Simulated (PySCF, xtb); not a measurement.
One start, two levels: H2Sb (intended: SMILES [SbH2]), every atom displaced at random, sigma 0.10 A.

```xyz
3

Sb    -0.7009     0.0592     0.2525
H      0.4413    -0.8390     0.7381
H      0.2597     0.7798    -0.9906
```
Charge 0, spin multiplicity 2.

With GFN2-xTB as run in xtb the first stationary point (minimum) lies 5.21 kcal/mol below the start; the intended bonds are there; point group C2v.

Problem. What does PBE-D3(BJ)/def2-SVP with def2 ECPs, unrestricted, density fitting (PySCF) give from the same start?

Solution. The same connectivity: the first stationary point (minimum) lies 8.65 kcal/mol below the start; the intended bonds are there; point group C2v.
Bonds (Å): Sb1–H2 1.739, Sb1–H3 1.739; angles (°): H2–Sb1–H3 89.4. Spin–orbit coupling is left out, which matters for heavy atoms.
GFN2-xTB: This xTB method has no spin polarisation; the multiplicity only sets the occupations.
PBE-D3(BJ): <S²> = 0.75. Bonds are judged by distance (1.2 times the sum of covalent radii, 1.32 for bridging hydrogen, 1.5 where pieces are held stiffly; atoms across a flat four-ring of two O, N, S or halogen bridges, and doubly bridged s-block atoms, are not joined).
